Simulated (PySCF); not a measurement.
H₂OSi, charge -1, doublet, geometry from GFN2-xTB (a state made from the parent by changing its charge; the spin is typed, not shown lowest); DF-MP2/aug-cc-pVDZ run with PySCF.

Starting point, a job that works:

Here is a job for PySCF.
```python
from pyscf import gto, scf, mp

mol = gto.M(
    atom='''
Si    0.070913   -0.442694    0.000907
O    -0.174846    1.091522   -0.002236
H    -0.994893   -1.459149   -0.013327
H     1.400878   -1.075315    0.018518
''',
    basis='aug-cc-pvdz',
    charge=-1,
    spin=1,
    verbose=3,
)

mf = scf.UHF(mol)
mf = mf.density_fit(auxbasis='def2-universal-jkfit')
mf.kernel()

pt = mp.MP2(mf, frozen=6)
pt.kernel()
print('E(MP2) = %.10f' % pt.e_tot)
```

It converges to -365.25358 Eh.

Edit:
```diff
-pt = mp.MP2(mf, frozen=6)
-pt.kernel()
+pt = mp.MP2(mf)
+pt.kernel(6)
 print('E(MP2) = %.10f' % pt.e_tot)
```

Task: What does the program do after this edit?

Result: The core count was passed to kernel() in place of the constructor. The run ends without an error, but with the wrong result: -365.26527 Eh against -365.25358 Eh for the correct input (-7.33 kcal/mol). Signs: MP2 correlation energy -0.3301 Eh in place of -0.3184 Eh.

Edit:
```diff
 pt.kernel()
-print('E(MP2) = %.10f' % pt.e_tot)
+print('E(MP2) = %.10f' % pt.e_corr)
```

Task: Predict the outcome of the edited job.

Result: pt.e_corr was printed as the total energy. The run ends without an error and prints the correlation energy, -0.31837 Eh, under the name of the total, which is -365.25358 Eh.

Edit:
```diff
-pt = mp.MP2(mf, frozen=6)
+pt = mp.MP2(mf)
 pt.kernel()
```

Task: What happens when this is run?

Result: frozen was left out, so core electrons are correlated in a valence basis. The run ends without an error, but with the wrong result: -365.26527 Eh against -365.25358 Eh for the correct input (-7.33 kcal/mol). Signs: MP2 correlation energy -0.3301 Eh in place of -0.3184 Eh.

Edit:
```diff
-pt = mp.MP2(mf, frozen=6)
+pt = mp.MP2(mf, frozen=[1, 2, 3, 4, 5, 6])
 pt.kernel()
```

Task: What happens when this is run?

Result: The frozen orbitals were listed from 1, but PySCF counts from 0. The run ends without an error, but with the wrong result: -365.19179 Eh against -365.25358 Eh for the correct input (38.77 kcal/mol). Signs: MP2 correlation energy -0.2566 Eh in place of -0.3184 Eh.
